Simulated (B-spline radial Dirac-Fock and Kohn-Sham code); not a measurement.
Auger decay of the M1 hole in Md⁵⁺

System: mendelevium as Md⁵⁺ in the configuration [Rn] 5f10.

Input of the calculation (task.json; shells as n, l, electrons):

```json
{"items": [{
  "Z": 101,
  "q": 5,
  "cfg": [[1, 0, 2], [2, 0, 2], [2, 1, 6], [3, 0, 2], [3, 1, 6], [3, 2, 10], [4, 0, 2], [4, 1, 6], [4, 2, 10], [4, 3, 14], [5, 0, 2], [5, 1, 6], [5, 2, 10], [5, 3, 10], [6, 0, 2], [6, 1, 6]],
  "A": 258,
  "rrms": 5.8921,
  "do": ["binding", "quiet", "decay"],
  "holes": ["K", "L1", "L2", "L3", "M1", "M2", "M3", "M4", "M5", "N1", "N2", "N3", "N4", "N5", "N6", "N7"]
}]}
```

Launch: `python xray_run.py task.json out`

Method: independent-particle radiative and Coulomb Auger rates from relativistic LDA hole-state orbitals, with Dirac-Fock energies. Computed with an atomic code on a B-spline grid. Kinetic energies are configuration averages from the vacuum level; the two-hole energies are estimated from single-hole states.

```csv
transition,kinetic energy (eV),width (meV),share (%)
M1-M2O3,43.61,412,2.1
M1-M2O4,173.7,245,1.2
M1-M2O5,189.8,307,1.5
M1-M3N3,323.8,564,2.8
M1-M4N1,384.8,559,2.8
M1-M5N1,657.9,745,3.7
M1-M3N5,711.8,546,2.7
M1-M4N3,992.2,248,1.2
M1-M3N6,1130.2,4300,21.5
M1-M3N7,1151.1,5060,25.3
M1-M5N3,1265.7,272,1.4
M1-M3O1,1297.8,233,1.2
M1-M4N4,1311.2,183,0.9
M1-M4N5,1380.9,207,1.0
M1-M3O2,1384.5,250,1.2
M1-M5N4,1582.0,244,1.2
M1-M5N5,1655.4,316,1.6
M1-M3O6,1782.2,315,1.6
M1-M3O7,1784.9,362,1.8
M1-M4N6,1803.4,210,1.1
M1-M4N7,1820.8,207,1.0
M1-M5N6,2073.4,268,1.3
M1-M5N7,2095.4,380,1.9
M1-N1N5,4253.4,215,1.1
```

Coster-Kronig rates are the weakest part of this model and often come out 1.5 to 2.5 times too large. The listed channels hold 83 % of the non-radiative rate. Summed by principal shells, of 20.0 eV in all: MMN 73.0 %, MMO 15.6 %, MNN 6.8 %, MNO 2.2 %, MMP 2.0 %, MNP 0.2 %.
